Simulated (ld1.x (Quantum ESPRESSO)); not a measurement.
**actinium: RRKJ pseudisation with LDA (PZ), fully relativistic reference atom.**

Input for ld1.x (Quantum ESPRESSO) 7.5:

```
&input
   title='Ac', zed=89., rel=2, dft='PZ', iswitch=3,
   config='[Rn] 5f0 6d1 7s0.5 7p0', rel_dist='average',
   nld=7, rlderiv=4.50, eminld=-6.0, emaxld=5.0, deld=0.02
 /
 &inputp
   pseudotype=2, tm=.false., rho0=0.02, lloc=2,
   nlcc=.false.,
   file_pseudopw='Ac.UPF', file_wfcaegen='ae.wfc', file_wfcncgen='nc.wfc', file_beta='beta', file_chi='chi'
 /
4
6S  1  0   2.00   0.00  2.75  2.75  0.0
6P  2  1   6.00   0.00  2.05  2.05  0.0
5F  4  3   0.00   0.00  1.25  1.25  0.0
6D  3  2   1.00   0.00  4.15  4.15  0.0
 &test
   configts(1)='5f0 6s2 6p6 6d1 7s0.5 7p0'
 /
```

Command:

```bash
ld1.x < Ac.in > Ac.out
```

Resulting log (shortened: banner, matrices, multipoles, cross overlaps and the repeated all-electron block are left out):

```
[... start of the log left out ...]
     s(7P/7P) =  1.000000  <r> =   5.0312  <r2> =   28.1893  r(max) =   4.5899

     ------------------------ End of All-electron run ------------------------

     --------------------- Generating NC pseudopotential ---------------------

      Generating local pot.: lloc=2, j= 1.50, matching radius rcloc =   4.1500

      Generating local pot.: lloc=2, j= 2.50, matching radius rcloc =   4.1500

     Fully relativistic calculation: |psi|^2

     Wfc 6S LC norm =  0.99975518 SC norm =  0.00024482 missing  0.00000000

     Wfc 6P LC norm =  0.99980745 SC norm =  0.00019254 missing  0.00000001

     Wfc 6P LC norm =  0.99984828 SC norm =  0.00015167 missing  0.00000005

     Wfc 5F LC norm =  0.99980686 SC norm =  0.00019313 missing  0.00000000

     Wfc 5F LC norm =  0.99981754 SC norm =  0.00018212 missing  0.00000034

      Wfc   6S  rcut= 2.749  Estimated cut-off energy=        7.54 Ry
      Using 4 Bessel functions for this wfc, rho(0) = 0.020
      This function has    0 nodes for 0 < r <    2.749

      Wfc   6P  rcut= 2.037  Estimated cut-off energy=       43.14 Ry
     l=   1 Node at 0.30463639
      This function has    1 nodes for 0 < r <    2.037

 %%%%%%%%%%%%%%%%%%%%%%%%%%%%%%%%%%%%%%%%%%%%%%%%%%%%%%%%%%%%%%%%%%%%%%%%%%%%%%
     Error in routine compute_phi (1):
     phi has nodes before r_c
 %%%%%%%%%%%%%%%%%%%%%%%%%%%%%%%%%%%%%%%%%%%%%%%%%%%%%%%%%%%%%%%%%%%%%%%%%%%%%%

     stopping ...
```

The run stopped because the RRKJ expansion in Bessel functions gave a pseudo-wave with a node inside its radius.

The run took about 0.17 s on one core of a shared server CPU.
